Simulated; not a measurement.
All-electron atom: Pm3+ in [Xe] 4f4.

Calculated with a radial shooting solver on a logarithmic mesh with Libxc functionals: Dirac Kohn-Sham, PBEsol, spin-unpolarised, spherical densities, finite nucleus; open shells are shared between the two j in proportion to 2j + 1; Fermi nuclear charge, rms radius 4.962 fm.

Energy parts (hartree):
part                       energy
total                 -10021.4644
kinetic                10834.6897
electron-nucleus      -24458.0106
Hartree                 3826.9267
exchange-correlation    -225.0702

Orbitals (lengths in bohr, moments of r in powers of bohr):
orbital     occ.  eigenvalue (hartree)   <1/r>
1s1/2          2             -1653.183   67.40
2s1/2          2             -269.6401   15.98
2p1/2          2             -255.4447   15.97
2p3/2          4             -234.8722   14.29
3s1/2          2             -59.70974   5.800
3p1/2          2             -53.61802   5.716
3p3/2          4             -49.48265   5.294
3d3/2          4             -38.87945   5.167
3d5/2          6             -37.98311   5.061
4s1/2          2             -12.78037   2.419
4p1/2          2             -10.46049   2.314
4p3/2          4              -9.55137   2.173
4d3/2          4              -5.73028   1.956
4d5/2          6              -5.56789   1.921
5s1/2          2              -2.54422  0.9480
5p1/2          2              -1.89677  0.8452
5p3/2          4              -1.76178  0.7977
4f5/2    1.71429              -1.17512   1.398
4f7/2    2.28571              -1.15562   1.384

The highest occupied level is 4f7/2 at -31.446 eV. The electron density at the nucleus is 4.92e+05 e/bohr^3. Summed over all electrons, <r^2> = 36.77 bohr^2, which gives a Langevin (diamagnetic) susceptibility term of -29.1 x 10^-6 cm^3/mol. The density falls to 0.001 e/bohr^3 at r = 3.34 bohr.

The run behind this needed 0.15 s of wall time on one thread (processor not recorded).
